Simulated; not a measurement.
Reactions of CH₉NOSi₂ (`NC([SiH3])[SiH2]O`).

Calculated with an electronic-structure code (gas phase, PBE0-D4/def2-TZVP geometries, no zero-point term in ΔE). CCSD(T)/CBS is the MP2 limit (def2-TZVPP, def2-QZVPP) plus CCSD(T) − MP2 in def2-TZVPP, frozen cores. This one scheme is used for every species, atoms too. Functionals use def2-TZVPP. B3LYP here is the variant with VWN-RPA as its local correlation; programs differ in this. Open shells (•) are unrestricted, without spin–orbit coupling. Spin–orbit coupling would lower the free atoms: a little for C, O, Si. Elements past krypton have def2 core potentials. Bonds to Ge, Sn are less sure, by a few kJ/mol each and by 10 to 20 or more in all where they break to atoms, as the def2 sets lack core-valence functions. Scalar relativity is left out up to krypton. One conformer a species, not always the lowest.

```
                                                                                      reaction  CCSD(T)/CBS(def2) (kJ/mol)
               `NC([SiH3])[SiH2]O` + `CO[SiH2][SnH3]` → `O[SiH2][SiH2][SnH3]` + `COC(N)[SiH3]`                         135
                                        `NC([SiH3])[SiH2]O` + HCl → `O[SiH2]C([SiH3])Cl` + NH₃                         -33
`NC([SiH3])[SiH2]O` + `[OH][Al]([OH])[O][SiH3]` → `[OH][Al]([O][SiH3])[O][SiH3]` + `NC[SiH2]O`                           ?
                                                 `NC([SiH3])[SiH2]O` + H₂ → `NC[SiH2]O` + SiH₄                           ?
                                         `NC([SiH3])[SiH2]O` + NH₃ → `N[SiH2]C(N)[SiH3]` + H₂O                          42
                                                       `NC([SiH3])[SiH2]O` → `CO[SiH2][SiH2]N`                         -30
                                             `NC([SiH3])[SiH2]O` → C• + 9 H• + N• + O• + 2 Si•                        4771
                           `NC([SiH3])[SiH2]O` + `CO[SiH2]N` → `CO[SiH2]N[SiH2]O` + `NC[SiH3]`                         -74
                                                      `NC([SiH3])[SiH2]O` → `C[SiH2][SiH](N)O`                           ?
                          `NC([SiH3])[SiH2]O` + `[OH][GeH3]` → `O[SiH2][O][GeH3]` + `NC[SiH3]`                        -129
```

Question: Fill in the missing values. (An estimate is asked.)

Answer: Computed: `NC([SiH3])[SiH2]O` + `[OH][Al]([OH])[O][SiH3]` → `[OH][Al]([O][SiH3])[O][SiH3]` + `NC[SiH2]O`: -117.3 kJ/mol; `NC([SiH3])[SiH2]O` + H₂ → `NC[SiH2]O` + SiH₄: -30.1 kJ/mol; `NC([SiH3])[SiH2]O` → `C[SiH2][SiH](N)O`: -153.9 kJ/mol.

Largest T1 diagnostic: 0.013, for `O[SiH2][SiH2][SnH3]`.

Wall times of runs on species here (2 to 15 atoms): PBE0-D4/def2-TZVPP single point (21 runs), 0.05 to 8.5 s each on 2 to 8 threads, plus one NVIDIA H100 GPU for 2 of the runs; CCSD(T)/def2-QZVPP single point (8 runs), 0.15 to 29 s each on 2 to 4 threads, plus one NVIDIA H100 GPU for 2 of the runs; MP2/def2-QZVPP single point (13 runs), 10 to 43 s each on 2 to 8 threads, plus one NVIDIA H100 GPU for 2 of the runs; CCSD(T)/def2-TZVPP single point (21 runs), 0.1 s to 18 min each on 2 to 8 threads, plus one NVIDIA H100 GPU for 4 of the runs. They ran on various AMD EPYC, Arm Neoverse and Intel Xeon processors (where recorded). Some hosts and some GPUs were shared, and the program was a development build.
